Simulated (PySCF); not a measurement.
# Two-photon absorption: SMILES CCCc1ccccc1N, C9H13N

Cartesian coordinates in Å; atom numbers follow the order of the lines, from 1:
```xyz
23

C    -3.3037   -0.0989   -0.0468
C    -1.8316   -0.2210    0.3094
C    -0.9086   -0.1094   -0.9068
C     0.5536   -0.1832   -0.5636
C     1.2821   -1.3525   -0.7886
C     2.6261   -1.4687   -0.4390
C     3.2634   -0.3804    0.1526
C     2.5641    0.7989    0.3833
C     1.2094    0.9173    0.0355
N     0.5164    2.0827    0.3200
H    -3.9449   -0.1916    0.8428
H    -3.5245    0.8750   -0.5139
H    -3.6108   -0.8800   -0.7612
H    -1.6391   -1.1881    0.8033
H    -1.5531    0.5511    1.0455
H    -1.1516   -0.9125   -1.6217
H    -1.1316    0.8323   -1.4463
H     0.7701   -2.1989   -1.2563
H     3.1683   -2.3971   -0.6287
H     4.3174   -0.4440    0.4347
H     3.0689    1.6519    0.8460
H    -0.2905    2.2733   -0.2605
H     1.0887    2.9034    0.4707
```

Computed, not measured: TDDFT CAM-B3LYP/def2-SVPD excited states, vertical, gas phase in PySCF 2.14.0. Geometry: PBE0-D3(BJ)/def2-SVP.

Question: Give the one- and two-photon strengths of the lowest singlets.

Answer: δ for parallel linear polarisation; σ at the peak of a Lorentzian of half width 0.1 eV, single beam; Ω is circular over linear.
```tsv
state	E (eV)	f	photon λ (nm)	δ (au)	σ (GM)	Ω	main
S1	4.91	0.055	505	19.3	0.17	1.48	HOMO→LUMO 0.81, HOMO−1→LUMO+2 0.11
S2	5.59	0.006	444	51.4	0.59	0.88	HOMO→LUMO+1 0.56, HOMO→LUMO+2 0.15
S3	5.61	0.094	442	34	0.39	1.06	HOMO→LUMO+2 0.67, HOMO−1→LUMO 0.15
S4	6.26	0.001	396	43.4	0.62	1.19	HOMO→LUMO+3 0.58, HOMO→LUMO+4 0.22
S5	6.43	0.004	386	40.2	0.61	1.15	HOMO→LUMO+4 0.64, HOMO→LUMO+5 0.08
S6	6.65	0.336	373	4.71	0.08	1.14	HOMO−1→LUMO 0.40, HOMO−1→LUMO+2 0.22
```

Timing: the PySCF run behind this (23 atoms in its input) took 2.9 min of wall time on one thread of Arm Neoverse V1. The host was shared with other jobs, which can slow a run.
